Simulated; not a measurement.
At43+, 42 electrons, occupied as [Kr] 4d6.

Method: Dirac Kohn-Sham, BLYP, spin-unpolarised, spherical densities, finite nucleus; open shells fill j = l - 1/2 first; Fermi nuclear charge, rms radius 5.5391 fm; computed with a radial shooting solver on a logarithmic mesh with Libxc functionals.

Energy parts (eV):
| part | energy |
|---|---|
| total | -591276.77 |
| kinetic | 702981.58 |
| electron-nucleus | -1417528.66 |
| Hartree | 132410.09 |
| exchange-correlation | -9139.78 |

Orbitals (lengths in bohr, moments of r in powers of bohr; r(90%) holds 90 % of the orbital's charge):
| orbital | occ. | eigenvalue (eV) | <r^2> | <1/r> | r(90%) | <r^4> | small-component weight |
|---|---|---|---|---|---|---|---|
| 1s1/2 | 2 | -97663.77 | 0.0003254 | 107.1 | 0.0281 | 2.957e-07 | 1.06e-01 |
| 2s1/2 | 2 | -19318.73 | 0.004854 | 26.67 | 0.100 | 0.00004164 | 2.46e-02 |
| 2p1/2 | 2 | -18664.22 | 0.003394 | 26.64 | 0.0872 | 0.00002431 | 2.48e-02 |
| 2p3/2 | 4 | -16063.74 | 0.004568 | 20.81 | 0.0995 | 0.00004093 | 2.15e-02 |
| 3s1/2 | 2 | -6174.085 | 0.03088 | 9.860 | 0.241 | 0.001436 | 8.49e-03 |
| 3p1/2 | 2 | -5880.915 | 0.02791 | 9.769 | 0.233 | 0.001229 | 8.43e-03 |
| 3p3/2 | 4 | -5282.577 | 0.03382 | 8.248 | 0.255 | 0.001774 | 7.53e-03 |
| 3d3/2 | 4 | -4809.227 | 0.02556 | 8.130 | 0.229 | 0.001134 | 7.38e-03 |
| 3d5/2 | 6 | -4682.911 | 0.02714 | 7.801 | 0.235 | 0.001262 | 7.14e-03 |
| 4s1/2 | 2 | -2730.975 | 0.1272 | 4.595 | 0.477 | 0.02258 | 3.55e-03 |
| 4p1/2 | 2 | -2601.645 | 0.1252 | 4.515 | 0.476 | 0.02228 | 3.47e-03 |
| 4p3/2 | 4 | -2415.465 | 0.1445 | 3.998 | 0.510 | 0.02944 | 3.18e-03 |
| 4d3/2 | 4 | -2210.386 | 0.1368 | 3.873 | 0.504 | 0.02749 | 3.02e-03 |
| 4d5/2 | 2 | -2171.720 | 0.1422 | 3.762 | 0.514 | 0.02959 | 2.95e-03 |

The highest occupied level is 4d5/2 at -2171.7 eV. The density falls to 0.001 e/bohr^3 at r = 0.96 bohr. The electron density at the nucleus is 3.506e+06 e/bohr^3. For comparison, the ionisation energy in NIST's Atomic Spectra Database is 2203 eV (theoretical). In exact Kohn-Sham theory the highest level is minus the ionisation energy, but local and semilocal functionals leave it too shallow, through self-interaction and a potential that decays too fast; potentials with the right tail come closer.

Beside tabulated values, note that spin-unpolarised runs miss the spin-polarisation part of the exchange energy of open shells.

Timing: the run behind this needed 0.11 s on one thread (processor not recorded).
